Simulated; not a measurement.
Two isomers of C2H6ClFGe: A = `C[CH](Cl)[GeH2][F]`, B = `F[CH]([GeH3])CCl`.

Isolated molecules relaxed with PBE0-D4/def2-TZVP; ΔE leaves out vibrations. CCSD(T)/CBS adds triple-zeta CCSD(T) − MP2 to the extrapolated MP2 energy (def2 sets, frozen cores). DFT in def2-TZVPP. B3LYP here is the variant with VWN-RPA as its local correlation; programs differ in this. For Ge outer-core shells are correlated without core-valence functions, which leaves a few kJ/mol of doubt a bond. Scalar relativity is left out up to krypton. One conformer a species, not always the lowest.

Q: Which is lower in electronic energy at CCSD(T)/CBS, and by how much? (An estimate is asked.)

A: Computed: A, by 38.4 kcal/mol.

Q: Give E(B) − E(A) in kcal/mol with MP2/def2-TZVPP, B3LYP-D4, HF/def2-TZVPP, CCSD(T)/def2-TZVPP, r2SCAN-D4, PBE0-D4, B3LYP. (An estimate is asked.)

A: the program gave: MP2/def2-TZVPP 40.7, B3LYP-D4 36.6, HF/def2-TZVPP 38.2, CCSD(T)/def2-TZVPP 37.8, r2SCAN-D4 36.8, PBE0-D4 36.0, B3LYP 36.2. None reverses the order clearly.

Largest T1 diagnostic: 0.011.

From PBE to PBE0 (25 % exact exchange), in def2-TZVPP and without D4, E(B) − E(A) moves by +0.9 kcal/mol.

Wall times of runs on species here (11 atoms): CCSD(T)/def2-TZVPP single point (2 runs), 3.8 to 7 s each; PBE0-D4/def2-TZVP relaxation (2 runs), 14 to 16 s each. They ran on one NVIDIA H100 GPU, with 2 threads of AMD EPYC 7R13. The hosts and some GPUs were shared, so the times are rough. The program was a development build.
